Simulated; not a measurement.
H6BP, charge +1, doublet, geometry from GFN2-xTB (a state made from the parent by changing its charge; the spin is typed, not shown lowest); the program with WB97X/6-31G**.

Input for the program:
Input:
```yaml
crystal:
  periodic: [false, false, false]
  atoms:
    - {symbol: B, position_ang: [0.45246787, 1.03175198, 0.70924270]}
    - {symbol: H, position_ang: [1.55663385, 1.12076363, 1.16677293]}
    - {symbol: H, position_ang: [0.54786695, 1.94634000, -0.05385383]}
    - {symbol: H, position_ang: [-0.12513580, 0.99820092, 1.75477456]}
    - {symbol: P, position_ang: [-0.19992142, -0.43646577, -0.30320099]}
    - {symbol: H, position_ang: [0.47015962, -0.69637951, -1.47983857]}
    - {symbol: H, position_ang: [-1.50405231, -0.32751939, -0.73136377]}
    - {symbol: H, position_ang: [-0.20899039, -1.65317897, 0.34530999]}
basis:
  gaussian:
    orbitals: 6-31G__.json
hamiltonian:
  xc: {name: wB97X}
total_charge: 1
magnetization: {spin_polarized: true, initial_magnetization: 1}
accuracy: high
```
The basis file holds 6-31G** in the JSON format of the Basis Set Exchange.

What the program printed (banner, timings and long lists left out):

```
Functional definition: wB97X
1453 factors; integrals over basis functions are off by at most 4.1e-9 eV
285 factors; integrals over basis functions are off by at most 2.1e-9 eV
mean field evaluation 1: about -10050.4498 eV, gradient 1.1e1 eV
mean field evaluation 2: about -10051.2162 eV, gradient 4.8e0 eV
mean field evaluation 4: about -10051.3742 eV, gradient 2.3e-1 eV
mean field evaluation 8: about -10051.4335 eV, gradient 2.5e-2 eV
mean field evaluation 16: about -10051.4335 eV, gradient 8.0e-5 eV
mean field -10051.43352586 eV, -369.3833689691 hartree, gradient 4.3e-8 eV, S^2 0.754478; 0 other end points of the search recorded, 0 dependent functions left out
reference -10051.43352369 eV, -369.3833688894 hartree; 13, 12 occupied and 51, 52 virtual orbitals, 1453 factors
Total energy: -10051.43352369 eV, -369.3833688894 hartree
```
